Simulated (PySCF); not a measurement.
## Electronic absorption of Au(NCMe)(CN)

Compound: Au(NCMe)(CN), C₃H₃AuN₂ (singlet state).
Geometry (PBE0-D3(BJ)/def2-SVP, Å), atoms numbered from 1 in this order:
```
atom  x, y, z in Å
Au1    0.018    0.002   -2.194
N2     0.019   -0.005   -0.169
C3     0.005   -0.004    0.983
C4    -0.011   -0.005    2.428
H5    -0.925    0.487    2.791
H6     0.866    0.537    2.810
H7     0.014   -1.039    2.800
C8     0.010    0.010   -4.143
N9     0.003    0.016   -5.306
```

Computed, not measured: TDDFT CAM-B3LYP/def2-SVPD, vertical, gas phase, core orbitals frozen in the response, def2 core potentials past Kr (PySCF). Spin–orbit coupling is left out.

| state | E (eV) | E (kJ/mol) | λ (nm) | f | main configurations (H = HOMO, L = LUMO) |
| --- | --- | --- | --- | --- | --- |
| S1 | 5.84 | 564 | 212.2 | 0.047 | H→L/L+1 (≥89%) |
| S2 | 5.84 | 564 | 212.2 | 0.047 | H→L/L+1 (≥89%) |
| S3 | 5.88 | 568 | 210.7 | 0.0000 | H-2/H-1→L/L+1 (≥68%) |
| S4 | 5.96 | 575 | 208.1 | 0.0001 | H-2/H-1→L/L+1 (≥79%) |
| S5 | 5.96 | 575 | 208.1 | 0.0001 | H-2/H-1→L/L+1 (≥79%) |
| S6 | 6.59 | 636 | 188.2 | 0.0000 | H-4→L/L+1 (≥46%), H-3→L/L+1 (≥46%) |
| S7 | 6.59 | 636 | 188.2 | 0.0000 | H-3→L/L+1 (≥46%), H-4→L/L+1 (≥46%) |
| S8 | 6.70 | 647 | 185.0 | 0.395 | H-2/H-1→L/L+1 (≥49%), H→L+2 (14%) |
| S9 | 6.73 | 649 | 184.2 | 0.012 | H-4→L/L+1 (≥42%), H-3→L/L+1 (≥42%) |
| S10 | 6.73 | 649 | 184.2 | 0.013 | H-3→L/L+1 (≥42%), H-4→L/L+1 (≥42%) |

Triplets, Tamm–Dancoff:

```tsv
state	E (eV)	λ (nm)	main configurations (H = HOMO, L = LUMO)
T1	5.33	232.7	H-2/H-1→L/L+1 (≥46%)
T2	5.41	229.1	H→L/L+1 (≥77%), H→L+4 (10%)
T3	5.41	229.1	H→L/L+1 (≥77%), H→L+3 (10%)
```

The lowest singlet level (S1/S2) lies at 5.84 eV (212 nm, ultraviolet) and is of moderate strength. The most intense listed level is S8 at 6.70 eV (185 nm, f = 0.395), 0.86 eV above S1. S1/S2, S4/S5, S6/S7 and S9/S10 lie within about 0.01 eV of each other in each set. For S1 the Löwdin share of gold is 69% in HOMO and 18% in LUMO. Weighted by f, the mean energy of these states is 6.55 eV. Orbital energies (eV): HOMO-3 -10.44, HOMO-2 -9.22, HOMO-1 -9.22, HOMO -9.17, LUMO -0.29, LUMO+1 -0.29, LUMO+2 -0.01. Of the 10 states listed, 5 reach f = 0.01 and 5 stay under 0.0005. All these states lie below the vertical ionisation energy of 10.07 eV (ΔSCF). Orbitals of the list HOMO-3 to LUMO+2 that lie within 0.01 eV of each other are written together with a slash and their weights summed (≥ marks a lower bound); for degenerate orbitals outside that list single weights are arbitrary. Singlets were solved by full linear response, triplets in the Tamm–Dancoff approximation.

The TDDFT CAM-B3LYP/def2-SVPD run behind this (9 atoms in its input) needed 2 min of wall time on one thread (processor not recorded).
